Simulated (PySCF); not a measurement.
Structure problem from calculated spectra and properties.

Elements present: C, H and Si. Monoisotopic mass: 100.0708 u.

| Item | Value |
| --- | --- |
| UV, strongest line | among the 10 lowest singlet transitions: S2 at 8.14 eV (152 nm, f = 0.105) [TDDFT wB97X-D/def2-SVPD] |
| 1H NMR | chemical shifts (computed TMS as zero) by class: 4.22 (1 H), 4.20 (1 H), 1.84 (1 H), 1.34 (1 H), 1.12 (3 H), 0.96 (1 H), 0.94 (1 H), 0.78 (1 H), 0.77 (1 H), 0.23 (1 H) ppm [GIAO PBE0/pcSseg-1] |
| 13C NMR | chemical shifts (computed TMS as zero) by class: 39.1 (1 C), 38.8 (1 C), 24.4 (1 C), 17.5 (1 C), 9.2 (1 C) ppm [GIAO PBE0/pcSseg-1] |
| UV, first state | lowest singlet excitation: 7.88 eV (157 nm, f = 0.014) [TDDFT wB97X-D/def2-SVPD] |
| Rotational structure | rotational constants A, B, C: 4.967, 2.157, 1.640 GHz [PBE0-D3(BJ)/def2-SVP] |
| Polarisability | 85.2 au [wB97X-D/def2-SVPD] |

Gas-phase values; electronic properties from PySCF, density fitting. Levels stand in brackets. One conformer (not necessarily the lowest) at the PBE0-D3(BJ)/def2-SVP geometry, without solvent, vibrations or thermal averaging. Each NMR value is the plain mean over a class of atoms that symmetry, rotation or inversion makes alike.

Problem. Which formula fits the mass and the elements?

Solution. C5H12Si (calculated 100.0708). No other formula that holds each of these elements comes within 0.0003 u with a fitting electron parity and a possible valence count.

Problem. What is the compound? Reason from the data.

Solution. Numbering: `[CH3:1][C@H:2]1[CH2:3][CH2:4][SiH2:5][CH2:6]1`. Its formula, C5H12Si, gives 1 degree of unsaturation: 1 ring and 0 π bonds in the structure found. 5 carbons fall into 5 classes; from least to most shielded: sp3 CH carbon [C2] (39.1 ppm), ring CH2 carbon [C3] (38.8 ppm), methyl carbon [C1] (24.4 ppm), ring sp3 carbon bound to silicon [C6] (17.5 ppm), ring sp3 carbon bound to silicon [C4] (9.2 ppm). Hydrogen classes from least to most shielded: 1 H on an SiH2 silicon, Si5 (4.22 ppm), 1 H on an SiH2 silicon, Si5 (4.20 ppm), 1 H on a ring CH2 carbon, C3 (1.84 ppm), 1 H on an sp3 CH carbon, C2 (1.34 ppm), 3 H on a methyl carbon, C1 (1.12 ppm, a mean of values up to 0.7 ppm apart in this geometry), 1 H on an sp3 carbon bound to silicon, C4 (0.96 ppm), 1 H on an sp3 carbon bound to silicon, C6 (0.94 ppm), 1 H on an sp3 carbon bound to silicon, C4 (0.78 ppm), 1 H on a ring CH2 carbon, C3 (0.77 ppm), 1 H on an sp3 carbon bound to silicon, C6 (0.23 ppm). The optimised geometry has point group C1 and is an asymmetric top. Structure: `C1C[C@H](C)C[SiH2]1`. Computed isomers that give other values at the same levels: `C=C[SiH2]CCC` (rotational constant A: 9.525 GHz; this holds for the one conformer computed); `C=CCCC[SiH3]` (rotational constant A: 11.271 GHz; this holds for the one conformer computed); `C=C[Si](C)(C)C` (rotational constant A: 3.086 GHz; this holds for the one conformer computed). The assignments are read from this structure; whether some other isomer fits the data as well wasn't checked. The mirror image fits equally.

Wall time of the runs with 18 atoms in the input: PBE0/pcSseg-1 NMR shielding, 20 s; PBE0-D3(BJ)/def2-SVP geometry optimisation (4 runs), 34 s to 6.2 min each; TDDFT wB97X-D/def2-SVPD, 4.6 min. They ran on one thread of Intel Xeon Platinum 8488C or Intel Xeon at 2.5 GHz (where recorded). Each time covers all that its run computed. Some hosts were shared with other jobs, which can slow a run.
